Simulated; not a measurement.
Born–Oppenheimer molecular dynamics of CH2STe (5 atoms, charge 0, multiplicity 1). It starts from a relaxed structure.

These are results of UHF/def2-SVP, not measurements.

```json
{
  "ensemble": "NVT, Nosé–Hoover chain",
  "time step": "0.25 fs",
  "steps asked": "100",
  "set temperature": "500 K",
  "thermostat": "time constant 1 fs, chain length 1",
  "seed": "797368"
}
```

Frames 0.25 fs apart, positions in Å, forces in eV/Å.

Velocities at 20.0 fs (Å/ps):

```
C -2.00 1.96 1.03
S 0.08 -0.59 0.36
Te 0.19 -0.18 -0.10
H -28.35 8.33 -24.17
H 25.86 9.87 13.17
```

```xyz
5
Properties=species:S:1:pos:R:3:forces:R:3 time_fs=20.0 energy_less_start_eV=0.159 T=341
C -0.212 0.228 -0.180 0.12 0.16 2.19
S -0.375 -1.162 0.964 0.46 0.16 -0.41
Te 1.784 -0.374 0.092 0.68 -0.74 0.13
H -0.300 1.152 0.375 -0.66 0.29 -0.68
H -0.639 0.097 -1.130 -0.59 0.13 -1.23
5
Properties=species:S:1:pos:R:3:forces:R:3 time_fs=20.2 energy_less_start_eV=0.156 T=357
C -0.212 0.228 -0.180 0.21 0.16 2.36
S -0.375 -1.162 0.964 0.45 0.18 -0.42
Te 1.784 -0.374 0.092 0.66 -0.72 0.14
H -0.307 1.154 0.369 -0.63 0.31 -0.61
H -0.632 0.100 -1.127 -0.70 0.06 -1.46
5
Properties=species:S:1:pos:R:3:forces:R:3 time_fs=20.5 energy_less_start_eV=0.153 T=389
C -0.213 0.229 -0.180 0.28 0.16 2.49
S -0.375 -1.162 0.964 0.45 0.20 -0.43
Te 1.784 -0.374 0.092 0.65 -0.70 0.15
H -0.315 1.157 0.362 -0.59 0.33 -0.55
H -0.626 0.102 -1.125 -0.79 0.01 -1.66
5
Properties=species:S:1:pos:R:3:forces:R:3 time_fs=20.8 energy_less_start_eV=0.149 T=438
C -0.213 0.229 -0.179 0.34 0.15 2.57
S -0.375 -1.162 0.964 0.44 0.22 -0.44
Te 1.784 -0.374 0.092 0.63 -0.68 0.16
H -0.324 1.159 0.354 -0.56 0.35 -0.48
H -0.621 0.105 -1.124 -0.85 -0.05 -1.81
5
Properties=species:S:1:pos:R:3:forces:R:3 time_fs=21.0 energy_less_start_eV=0.143 T=505
C -0.214 0.230 -0.178 0.36 0.14 2.59
S -0.375 -1.163 0.964 0.43 0.24 -0.45
Te 1.784 -0.374 0.092 0.61 -0.65 0.17
H -0.333 1.162 0.346 -0.52 0.37 -0.40
H -0.615 0.108 -1.124 -0.89 -0.10 -1.91
5
Properties=species:S:1:pos:R:3:forces:R:3 time_fs=21.2 energy_less_start_eV=0.134 T=585
C -0.214 0.230 -0.177 0.36 0.13 2.55
S -0.375 -1.163 0.964 0.42 0.27 -0.47
Te 1.784 -0.374 0.092 0.60 -0.63 0.19
H -0.343 1.166 0.338 -0.47 0.38 -0.32
H -0.610 0.111 -1.125 -0.90 -0.15 -1.94
5
Properties=species:S:1:pos:R:3:forces:R:3 time_fs=21.5 energy_less_start_eV=0.123 T=666
C -0.215 0.231 -0.176 0.32 0.12 2.44
S -0.375 -1.163 0.964 0.42 0.29 -0.48
Te 1.784 -0.374 0.092 0.58 -0.60 0.20
H -0.354 1.170 0.328 -0.43 0.38 -0.24
H -0.604 0.114 -1.127 -0.89 -0.19 -1.92
5
Properties=species:S:1:pos:R:3:forces:R:3 time_fs=21.8 energy_less_start_eV=0.110 T=730
C -0.215 0.232 -0.175 0.26 0.11 2.26
S -0.374 -1.163 0.964 0.41 0.31 -0.49
Te 1.784 -0.374 0.092 0.56 -0.57 0.21
H -0.366 1.174 0.318 -0.38 0.38 -0.17
H -0.600 0.117 -1.131 -0.84 -0.22 -1.82
5
Properties=species:S:1:pos:R:3:forces:R:3 time_fs=22.0 energy_less_start_eV=0.096 T=757
C -0.216 0.233 -0.174 0.17 0.10 2.02
S -0.374 -1.163 0.964 0.40 0.33 -0.49
Te 1.785 -0.375 0.092 0.55 -0.55 0.23
H -0.378 1.178 0.308 -0.33 0.36 -0.09
H -0.595 0.120 -1.135 -0.78 -0.25 -1.66
5
Properties=species:S:1:pos:R:3:forces:R:3 time_fs=22.2 energy_less_start_eV=0.082 T=735
C -0.216 0.233 -0.172 0.06 0.10 1.74
S -0.374 -1.163 0.964 0.39 0.35 -0.50
Te 1.785 -0.375 0.092 0.53 -0.52 0.24
H -0.390 1.183 0.298 -0.28 0.34 -0.03
H -0.592 0.122 -1.141 -0.69 -0.28 -1.46
5
Properties=species:S:1:pos:R:3:forces:R:3 time_fs=22.5 energy_less_start_eV=0.070 T=672
C -0.217 0.234 -0.171 -0.06 0.11 1.44
S -0.374 -1.163 0.964 0.38 0.37 -0.51
Te 1.785 -0.375 0.092 0.52 -0.49 0.26
H -0.401 1.188 0.289 -0.23 0.30 0.03
H -0.589 0.125 -1.147 -0.60 -0.29 -1.22
5
Properties=species:S:1:pos:R:3:forces:R:3 time_fs=22.8 energy_less_start_eV=0.060 T=586
C -0.217 0.234 -0.169 -0.18 0.13 1.14
S -0.374 -1.164 0.964 0.37 0.39 -0.51
Te 1.785 -0.375 0.092 0.50 -0.47 0.27
H -0.412 1.192 0.280 -0.18 0.26 0.07
H -0.586 0.127 -1.153 -0.51 -0.30 -0.97
```

Of the whole run (25 fs, mean temperature of the second half 498 K): The conserved energy stayed within 0.26 meV per atom of its start (net change 0.025 meV per atom), so the integration is sound. A run of 0.025 ps of so small a system gives no equilibrium averages.

The run took 3.1 min on 1 thread of Arm Neoverse V1, on a shared host, peak memory 0.17 GiB.
